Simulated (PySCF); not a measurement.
Isomers of CH6N2Si2, one GFN2-xTB conformer each. Single-point energies are computed at PBE0/pcSseg-1 (PySCF, gas phase, no added dispersion term), electronic only.

**Question.** Rank them by PBE0/pcSseg-1 energy, lowest first (kcal/mol).
A. `[N:1]#[C:2][Si@H:3]([NH2:4])[SiH3:5]` with C2–Si3–N4–H -81° and 61°
B. `[N:1]#[C:2][SiH2:3][NH:4][SiH3:5]` with C2–Si3–N4–Si5 -179°

**Answer.** B (0.0), A (8.0).

As drawn, the higher has an Si–Si bond, which the lower lacks. GFN2-xTB itself gives, in the same order: 0.0, 28.9. Both levels put the same isomer lowest.

**Question.** Which frontier levels, dipoles and rotational constants go with these structures?

**Answer.** 
```tsv
SMILES	HOMO (eV, PBE0/pcSseg-1)	LUMO (eV)	dipole (D)	A, B, C (MHz)
N#C[SiH2]N[SiH3]	-7.94	-0.82	3.47	10897, 1266, 1165
N#C[Si@H](N)[SiH3]	-8.15	-1.11	3.64	3811, 2049, 1466
```

Run times: of two timed runs behind this (PBE0/pcSseg-1 NMR shielding; inputs of 11 atoms), the shorter took 11 s of wall time and the longer 24 s, on one thread of Arm Neoverse N1 or Arm Neoverse V1. The hosts were shared with other jobs.
